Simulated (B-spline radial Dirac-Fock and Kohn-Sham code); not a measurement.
**Pu: L2-M23M23 lines in intermediate coupling**

System: atomic plutonium in the configuration [Rn] 5f6 7s2.

Level of theory: Dirac-Fock ΔSCF + Breit + QED; a radial B-spline solver. The two-hole levels come from diagonalising the Coulomb interaction among the jj configurations; intensities are independent-particle Coulomb rates. Kinetic energies are from the vacuum level. The model has no electron correlation. Open outer shells are spectators and are not coupled to the holes.

```tsv
kinetic energy (eV)	J	leading jj holes (weight)	leading LS term (weight)
11043.2	0	M2M2 (1.00)	³P0 (0.66)
12040.6	2	M2M3 (1.00)	¹D2 (0.68)
12053.2	1	M2M3 (1.00)	³P1 (1.00)
13012.1	0	M3M3 (1.00)	¹S0 (0.66)
13037.3	2	M3M3 (1.00)	³P2 (0.68)
```

The intensity is shared as follows: 12040.6 eV 48.0 %, 11043.2 eV 28.7 %, 12053.2 eV 22.2 %, 13012.1 eV 0.6 %, 13037.3 eV 0.4 %.

The strongest line, by its leading LS label ¹D2, lies at 12040.6 eV. The mean weight of the leading component is 1.00 in jj and 0.73 in LS coupling, so jj labels describe these levels better.

Values without a named source are computed, but for edge energies of neutral atoms, which are taken from tables.
